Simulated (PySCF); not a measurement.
**Removing the step error of a finite difference**

System: C₃H₂F₃, charge +1, singlet, geometry from GFN2-xTB (a state made from the parent by changing its charge), atoms displaced at random by about 0.03 Å a coordinate. Level: HF/6-31G, gradient (PySCF). Sums are taken with unrounded values, so a last digit can differ.

Central differences of the energy along z of atom 8 gave a gradient component of 0.001228 Eh/bohr at step 0.05 and 0.001728 Eh/bohr at step 0.2 (atomic units).

### Question
Extrapolate to zero step.

### Answer
The leading error of a symmetric difference goes as h², so A(h) = A0 + c h². Then c = (0.001728 - (0.001228))/(0.2² - 0.05²) = 0.0133 (atomic units) and A0 = 0.001228 - c × 0.05² = 0.001195 Eh/bohr. The analytic value from the same program and level is 0.001194 Eh/bohr: the smaller step missed it by 0.000034, the extrapolation by 0.000001.
